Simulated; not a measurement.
# Nudged elastic band run: CH6BNO

Input file:

```yaml
crystal:
  periodic: [false, false, false]
  atoms:
    - { symbol: B, position_ang: [0.044164, -0.309227, -0.107504] }
    - { symbol: "N", position_ang: [1.160247, -0.242053, 0.760444] }
    - { symbol: O, position_ang: [-0.229796, -1.437055, -0.848944] }
    - { symbol: H, position_ang: [0.399494, -2.156676, -0.722501] }
    - { symbol: C, position_ang: [-0.944987, 0.913892, -0.275151] }
    - { symbol: H, position_ang: [1.368028, 0.582764, 1.308149] }
    - { symbol: H, position_ang: [1.827667, -0.991905, 0.89899] }
    - { symbol: H, position_ang: [-0.722652, 1.763539, 0.389667] }
    - { symbol: H, position_ang: [-0.917853, 1.281841, -1.315578] }
    - { symbol: H, position_ang: [-1.984312, 0.59498, -0.087569] }
magnetization:
  spin_polarized: true
basis:
  gaussian: { orbitals: def2-SVP }
hamiltonian:
  xc: b3lyp
  dispersion: d4
neb:
  order_check: false
  images: 5
  f_tol: 0.05
  max_iterations: 60
  final_atoms:
    - { symbol: B, position_ang: [-1.01240767, -0.55808263, -0.53347236] }
    - { symbol: "N", position_ang: [1.91043612, -0.75174864, 0.7839628] }
    - { symbol: O, position_ang: [-0.95090649, -1.7585502, -0.64664665] }
    - { symbol: H, position_ang: [1.39348409, -1.5441717, 0.40126249] }
    - { symbol: C, position_ang: [-1.13441962, 0.96771831, -0.4110298] }
    - { symbol: H, position_ang: [1.32205217, -0.34977336, 1.51499142] }
    - { symbol: H, position_ang: [1.97226024, -0.05778711, 0.03789676] }
    - { symbol: H, position_ang: [-0.90002673, 1.29705132, 0.61274328] }
    - { symbol: H, position_ang: [-0.44115648, 1.46747435, -1.1052455] }
    - { symbol: H, position_ang: [-2.15931561, 1.28796966, -0.65445943] }
  initial_path:
    images:
      - { positions_ang: [[0.044164, -0.309227, -0.107504], [1.160247, -0.242053, 0.760444], [-0.229796, -1.437055, -0.848944], [0.399494, -2.156676, -0.722501], [-0.944987, 0.913892, -0.275151], [1.368028, 0.582764, 1.308149], [1.827667, -0.991905, 0.89899], [-0.722652, 1.763539, 0.389667], [-0.917853, 1.281841, -1.315578], [-1.984312, 0.59498, -0.087569]] }
      - { positions_ang: [[-0.07833055, -0.33931091, -0.14224092], [1.20399104, -0.35368753, 0.69788487], [-0.30000593, -1.50866044, -0.71463304], [0.50124482, -2.0045879, -0.43996459], [-0.97870088, 0.93458255, -0.31293928], [1.37269028, 0.25440239, 1.39348537], [1.92053206, -0.7328135, 0.63131527], [-0.80801232, 1.70326786, 0.4300763], [-0.81138635, 1.37078155, -1.27622863], [-2.02202217, 0.67612593, -0.26675233]] }
      - { positions_ang: [[-0.2008251, -0.36939482, -0.17697784], [1.24773508, -0.46532206, 0.63532574], [-0.37021586, -1.58026587, -0.58032209], [0.60299565, -1.85249979, -0.15742819], [-1.01241475, 0.9552731, -0.35072756], [1.37735256, -0.07395923, 1.47882174], [2.01339711, -0.47372201, 0.36364053], [-0.89337265, 1.64299671, 0.47048559], [-0.70491969, 1.45972211, -1.23687926], [-2.05973235, 0.75727186, -0.44593567]] }
      - { positions_ang: [[-0.32331965, -0.39947873, -0.21171477], [1.29147913, -0.5769566, 0.5727666], [-0.44042579, -1.65187131, -0.44601113], [0.70474647, -1.70041169, 0.12510822], [-1.04612863, 0.97596365, -0.38851583], [1.38201484, -0.40232084, 1.5641581], [2.10626217, -0.21463051, 0.0959658], [-0.97873297, 1.58272557, 0.51089489], [-0.59845304, 1.54866266, -1.19752989], [-2.09744252, 0.83841779, -0.625119]] }
      - { positions_ang: [[-0.55301566, -0.45234669, -0.3189673], [1.49779812, -0.63522061, 0.64316534], [-0.61058603, -1.68743094, -0.51288964], [0.93432568, -1.6483317, 0.21715964], [-1.07555896, 0.97321521, -0.39602049], [1.36202728, -0.38480501, 1.54776921], [2.06159486, -0.16234938, 0.07660945], [-0.95249756, 1.48750082, 0.54484435], [-0.54602085, 1.52159989, -1.16676843], [-2.11806688, 0.98826841, -0.63489914]] }
      - { positions_ang: [[-0.78271166, -0.50521466, -0.42621983], [1.70411712, -0.69348463, 0.71356407], [-0.78074626, -1.72299057, -0.57976814], [1.16390488, -1.5962517, 0.30921106], [-1.10498929, 0.97046676, -0.40352514], [1.34203973, -0.36728918, 1.53138031], [2.01692755, -0.11006824, 0.0572531], [-0.92626215, 1.39227607, 0.57879382], [-0.49358867, 1.49453712, -1.13600696], [-2.13869125, 1.13811904, -0.64467929]] }
      - { positions_ang: [[-1.01240767, -0.55808263, -0.53347236], [1.91043612, -0.75174864, 0.7839628], [-0.95090649, -1.7585502, -0.64664665], [1.39348409, -1.5441717, 0.40126249], [-1.13441962, 0.96771831, -0.4110298], [1.32205217, -0.34977336, 1.51499142], [1.97226024, -0.05778711, 0.03789676], [-0.90002673, 1.29705132, 0.61274328], [-0.44115648, 1.46747435, -1.1052455], [-2.15931561, 1.28796966, -0.65445943]] }
```

Command:

```bash
$ dft run input.yaml --threads 2 --pin off --max-ram 3072MiB --backend cpu --events-out ev --progress --plain --runs-dir out
```

Output, in part (warnings, iteration lines):

```
NEB end point (image 0): max|allowed force component| = 7.396e-3 eV/Å (the criterion of neb.relax_end_points is 1.000e-2)
NEB end point (image 6): max|allowed force component| = 1.900e-2 eV/Å (the criterion of neb.relax_end_points is 1.000e-2)
NEB iter   1: max|band force component| = 1.870e1 eV/Å  barrier→ = 3.5904 eV  barrier← = 2.2261 eV  Δτ_max = 0.2000 Å  (194 SCF iters)
NEB iter   2: max|band force component| = 2.653e0 eV/Å  barrier→ = 2.0345 eV  barrier← = 0.6702 eV  Δτ_max = 0.2000 Å  (157 SCF iters)
NEB iter   3: max|band force component| = 2.582e0 eV/Å  barrier→ = 1.9607 eV  barrier← = 0.5964 eV  Δτ_max = 0.1976 Å  (148 SCF iters)
NEB iter   4: max|band force component| = 9.944e-1 eV/Å  barrier→ = 2.0068 eV  barrier← = 0.6425 eV  Δτ_max = 0.1989 Å  (148 SCF iters)
NEB iter   5: max|band force component| = 1.030e0 eV/Å  barrier→ = 2.0565 eV  barrier← = 0.6922 eV  Δτ_max = 0.1012 Å  (155 SCF iters)
NEB iter   6: max|band force component| = 7.415e-1 eV/Å  barrier→ = 1.8429 eV  barrier← = 0.4786 eV  Δτ_max = 0.1009 Å  (149 SCF iters)
NEB iter   7: max|band force component| = 8.440e-1 eV/Å  barrier→ = 1.7093 eV  barrier← = 0.3450 eV  Δτ_max = 0.0499 Å  (148 SCF iters)
NEB iter   8: max|band force component| = 7.856e-1 eV/Å  barrier→ = 1.6261 eV  barrier← = 0.2618 eV  Δτ_max = 0.0992 Å  (152 SCF iters)
NEB iter   9: max|band force component| = 7.330e-1 eV/Å  barrier→ = 1.5015 eV  barrier← = 0.1372 eV  Δτ_max = 0.1963 Å  (150 SCF iters)
NEB iter  10: max|band force component| = 1.459e0 eV/Å  barrier→ = 1.3643 eV  barrier← = 0.0000 eV  Δτ_max = 0.0990 Å  (147 SCF iters)
NEB iter  11: max|band force component| = 3.788e-1 eV/Å  barrier→ = 1.3620 eV  barrier← = -0.0024 eV  CI = image 5  Δτ_max = 0.1988 Å  (150 SCF iters)
NEB iter  12: max|band force component| = 5.015e-1 eV/Å  barrier→ = 1.3616 eV  barrier← = -0.0027 eV  CI = image 5  Δτ_max = 0.1000 Å  (148 SCF iters)
NEB iter  13: max|band force component| = 2.764e-1 eV/Å  barrier→ = 1.3604 eV  barrier← = -0.0039 eV  CI = image 5  Δτ_max = 0.0998 Å  (148 SCF iters)
NEB iter  14: max|band force component| = 2.093e-1 eV/Å  barrier→ = 1.3598 eV  barrier← = -0.0046 eV  CI = image 5  Δτ_max = 0.1004 Å  (148 SCF iters)
NEB iter  15: max|band force component| = 3.614e-1 eV/Å  barrier→ = 1.3590 eV  barrier← = -0.0053 eV  CI = image 5  Δτ_max = 0.0500 Å  (148 SCF iters)
NEB iter  16: max|band force component| = 4.602e-1 eV/Å  barrier→ = 1.3585 eV  barrier← = -0.0058 eV  CI = image 5  Δτ_max = 0.0251 Å  (153 SCF iters)
NEB iter  17: max|band force component| = 2.006e-1 eV/Å  barrier→ = 1.3583 eV  barrier← = -0.0060 eV  CI = image 5  Δτ_max = 0.0501 Å  (156 SCF iters)
NEB iter  18: max|band force component| = 2.023e-1 eV/Å  barrier→ = 1.3578 eV  barrier← = -0.0065 eV  CI = image 5  Δτ_max = 0.0499 Å  (151 SCF iters)
NEB iter  19: max|band force component| = 1.967e-1 eV/Å  barrier→ = 1.3576 eV  barrier← = -0.0067 eV  CI = image 5  Δτ_max = 0.0500 Å  (153 SCF iters)
NEB iter  20: max|band force component| = 2.823e-1 eV/Å  barrier→ = 1.3578 eV  barrier← = -0.0065 eV  CI = image 5  Δτ_max = 0.0250 Å  (154 SCF iters)
NEB iter  21: max|band force component| = 1.636e-1 eV/Å  barrier→ = 1.3581 eV  barrier← = -0.0063 eV  CI = image 5  Δτ_max = 0.0501 Å  (155 SCF iters)
NEB iter  22: max|band force component| = 1.753e-1 eV/Å  barrier→ = 1.3576 eV  barrier← = -0.0068 eV  CI = image 5  Δτ_max = 0.1001 Å  (151 SCF iters)
NEB iter  23: max|band force component| = 4.986e-1 eV/Å  barrier→ = 1.3569 eV  barrier← = -0.0075 eV  CI = image 5  Δτ_max = 0.0503 Å  (149 SCF iters)
NEB iter  24: max|band force component| = 4.580e-1 eV/Å  barrier→ = 1.3569 eV  barrier← = -0.0074 eV  CI = image 5  Δτ_max = 0.1000 Å  (152 SCF iters)
NEB iter  25: max|band force component| = 6.401e-1 eV/Å  barrier→ = 1.3572 eV  barrier← = -0.0072 eV  CI = image 5  Δτ_max = 0.0502 Å  (148 SCF iters)
NEB iter  26: max|band force component| = 5.108e-1 eV/Å  barrier→ = 1.3576 eV  barrier← = -0.0067 eV  CI = image 5  Δτ_max = 0.1012 Å  (152 SCF iters)
NEB iter  27: max|band force component| = 4.543e-1 eV/Å  barrier→ = 1.3570 eV  barrier← = -0.0074 eV  CI = image 5  Δτ_max = 0.1013 Å  (148 SCF iters)
NEB iter  28: max|band force component| = 3.701e-1 eV/Å  barrier→ = 1.3573 eV  barrier← = -0.0070 eV  CI = image 5  Δτ_max = 0.1004 Å  (147 SCF iters)
NEB iter  29: max|band force component| = 3.892e-1 eV/Å  barrier→ = 1.3585 eV  barrier← = -0.0058 eV  CI = image 5  Δτ_max = 0.0500 Å  (146 SCF iters)
NEB iter  30: max|band force component| = 2.360e-1 eV/Å  barrier→ = 1.3579 eV  barrier← = -0.0064 eV  CI = image 5  Δτ_max = 0.0501 Å  (153 SCF iters)
NEB iter  31: max|band force component| = 1.115e-1 eV/Å  barrier→ = 1.3574 eV  barrier← = -0.0070 eV  CI = image 5  Δτ_max = 0.1000 Å  (152 SCF iters)
NEB iter  32: max|band force component| = 2.327e-1 eV/Å  barrier→ = 1.3583 eV  barrier← = -0.0060 eV  CI = image 5  Δτ_max = 0.0501 Å  (148 SCF iters)
NEB iter  33: max|band force component| = 2.087e-1 eV/Å  barrier→ = 1.3577 eV  barrier← = -0.0066 eV  CI = image 5  Δτ_max = 0.0501 Å  (153 SCF iters)
NEB iter  34: max|band force component| = 3.980e-1 eV/Å  barrier→ = 1.3572 eV  barrier← = -0.0071 eV  CI = image 5  Δτ_max = 0.0250 Å  (154 SCF iters)
NEB iter  35: max|band force component| = 4.526e-1 eV/Å  barrier→ = 1.3574 eV  barrier← = -0.0069 eV  CI = image 5  Δτ_max = 0.0502 Å  (156 SCF iters)
NEB iter  36: max|band force component| = 6.319e-1 eV/Å  barrier→ = 1.3570 eV  barrier← = -0.0073 eV  CI = image 5  Δτ_max = 0.1001 Å  (153 SCF iters)
NEB iter  37: max|band force component| = 6.725e-1 eV/Å  barrier→ = 1.3577 eV  barrier← = -0.0066 eV  CI = image 5  Δτ_max = 0.1986 Å  (151 SCF iters)
NEB iter  38: max|band force component| = 2.905e0 eV/Å  barrier→ = 1.4524 eV  barrier← = 0.0881 eV  CI = image 3  Δτ_max = 0.1000 Å  (145 SCF iters)
NEB iter  39: max|band force component| = 2.947e0 eV/Å  barrier→ = 1.5406 eV  barrier← = 0.1763 eV  CI = image 3  Δτ_max = 0.1952 Å  (150 SCF iters)
NEB iter  40: max|band force component| = 3.018e0 eV/Å  barrier→ = 1.6847 eV  barrier← = 0.3203 eV  CI = image 3  Δτ_max = 0.1987 Å  (147 SCF iters)
NEB iter  41: max|band force component| = 3.408e0 eV/Å  barrier→ = 1.7648 eV  barrier← = 0.4004 eV  CI = image 5  Δτ_max = 0.1988 Å  (146 SCF iters)
NEB iter  42: max|band force component| = 2.659e0 eV/Å  barrier→ = 1.9509 eV  barrier← = 0.5865 eV  CI = image 3  Δτ_max = 0.1977 Å  (152 SCF iters)
NEB iter  43: max|band force component| = 1.748e0 eV/Å  barrier→ = 1.7519 eV  barrier← = 0.3875 eV  CI = image 3  Δτ_max = 0.1983 Å  (148 SCF iters)
NEB iter  44: max|band force component| = 4.513e0 eV/Å  barrier→ = 1.7540 eV  barrier← = 0.3896 eV  CI = image 5  Δτ_max = 0.2000 Å  (149 SCF iters)
NEB iter  45: max|band force component| = 3.193e0 eV/Å  barrier→ = 2.6836 eV  barrier← = 1.3193 eV  CI = image 3  Δτ_max = 0.1991 Å  (148 SCF iters)
NEB iter  46: max|band force component| = 1.696e0 eV/Å  barrier→ = 2.2123 eV  barrier← = 0.8479 eV  CI = image 3  Δτ_max = 0.2000 Å  (146 SCF iters)
NEB iter  47: max|band force component| = 1.300e0 eV/Å  barrier→ = 2.0444 eV  barrier← = 0.6801 eV  CI = image 3  Δτ_max = 0.1009 Å  (150 SCF iters)
NEB iter  48: max|band force component| = 1.138e0 eV/Å  barrier→ = 1.9644 eV  barrier← = 0.6001 eV  CI = image 3  Δτ_max = 0.2000 Å  (146 SCF iters)
NEB iter  49: max|band force component| = 1.142e0 eV/Å  barrier→ = 1.9452 eV  barrier← = 0.5809 eV  CI = image 3  Δτ_max = 0.2000 Å  (151 SCF iters)
NEB iter  50: max|band force component| = 3.351e0 eV/Å  barrier→ = 2.2002 eV  barrier← = 0.8359 eV  CI = image 5  Δτ_max = 0.1002 Å  (152 SCF iters)
NEB iter  51: max|band force component| = 1.799e0 eV/Å  barrier→ = 2.1987 eV  barrier← = 0.8343 eV  CI = image 3  Δτ_max = 0.1990 Å  (151 SCF iters)
NEB iter  52: max|band force component| = 1.080e0 eV/Å  barrier→ = 2.0085 eV  barrier← = 0.6442 eV  CI = image 3  Δτ_max = 0.1971 Å  (148 SCF iters)
NEB iter  53: max|band force component| = 1.165e0 eV/Å  barrier→ = 1.9600 eV  barrier← = 0.5957 eV  CI = image 3  Δτ_max = 0.0994 Å  (150 SCF iters)
NEB iter  54: max|band force component| = 1.642e0 eV/Å  barrier→ = 1.9471 eV  barrier← = 0.5827 eV  CI = image 3  Δτ_max = 0.0500 Å  (153 SCF iters)
NEB iter  55: max|band force component| = 2.337e-1 eV/Å  barrier→ = 1.9442 eV  barrier← = 0.5799 eV  CI = image 3  Δτ_max = 0.0971 Å  (158 SCF iters)
NEB iter  56: max|band force component| = 1.708e-1 eV/Å  barrier→ = 1.9422 eV  barrier← = 0.5779 eV  CI = image 3  Δτ_max = 0.0995 Å  (156 SCF iters)
NEB iter  57: max|band force component| = 1.577e-1 eV/Å  barrier→ = 1.9401 eV  barrier← = 0.5758 eV  CI = image 3  Δτ_max = 0.0500 Å  (149 SCF iters)
NEB iter  58: max|band force component| = 4.309e-1 eV/Å  barrier→ = 1.9386 eV  barrier← = 0.5743 eV  CI = image 3  Δτ_max = 0.0250 Å  (149 SCF iters)
NEB iter  59: max|band force component| = 3.536e-1 eV/Å  barrier→ = 1.9380 eV  barrier← = 0.5737 eV  CI = image 3  Δτ_max = 0.0250 Å  (150 SCF iters)
NEB iter  60: max|band force component| = 1.911e-1 eV/Å  barrier→ = 1.9373 eV  barrier← = 0.5729 eV  CI = image 3  Δτ_max = 0.0499 Å  (152 SCF iters)
Error: NEB band did not converge after 60 iterations: max|band force component| = 1.91e-1 eV/Å (threshold 5.0e-2); raise `neb.max_iterations` in a new run, which can start from the last band evaluated (`neb.initial_path`, with `crystal.atoms` and `neb.final_atoms` set to its first and last images), …
```

The run ended unconverged. The band didn't meet its force threshold, so its energies are provisional: the largest band force was still 0.19 eV/Å, and over the last iterations the top stayed at 1.94 eV. Neighbouring images lie up to 3.1 Å apart, so the band is torn or far too coarse. Inner images lie below an end point, which means an intermediate or an end that isn't the lowest structure nearby. The orbitals stay closed-shell, which can raise the energy where a bond breaks towards radicals; this wasn't checked here.

Final band (atoms are numbered from 1 in the order of the input):

```json
{"image": "0", "path coordinate (Å)": "0.00", "energy (eV)": "0.00", "B1–N2 (Å)": "1.42", "O3–H4 (Å)": "0.96", "N2–H4 (Å)": "2.54"}
{"image": "1", "path coordinate (Å)": "3.14", "energy (eV)": "0.30", "B1–N2 (Å)": "1.43", "O3–H4 (Å)": "0.97", "N2–H4 (Å)": "2.49"}
{"image": "2", "path coordinate (Å)": "6.25", "energy (eV)": "0.01", "B1–N2 (Å)": "1.42", "O3–H4 (Å)": "0.96", "N2–H4 (Å)": "2.53"}
{"image": "3", "path coordinate (Å)": "9.36", "energy (eV)": "1.94", "B1–N2 (Å)": "1.60", "O3–H4 (Å)": "1.34", "N2–H4 (Å)": "1.25"}
{"image": "4", "path coordinate (Å)": "10.55", "energy (eV)": "1.22", "B1–N2 (Å)": "1.95", "O3–H4 (Å)": "2.57", "N2–H4 (Å)": "1.02"}
{"image": "5", "path coordinate (Å)": "11.74", "energy (eV)": "1.37", "B1–N2 (Å)": "3.23", "O3–H4 (Å)": "2.86", "N2–H4 (Å)": "1.02"}
{"image": "6", "path coordinate (Å)": "12.92", "energy (eV)": "1.36", "B1–N2 (Å)": "3.21", "O3–H4 (Å)": "2.58", "N2–H4 (Å)": "1.02"}
```

Time of the run: 11 min on 2 threads of Intel(R) Xeon(R) Platinum 8488C (Sapphire Rapids), with other jobs on the host, peak memory 0.25 GiB.
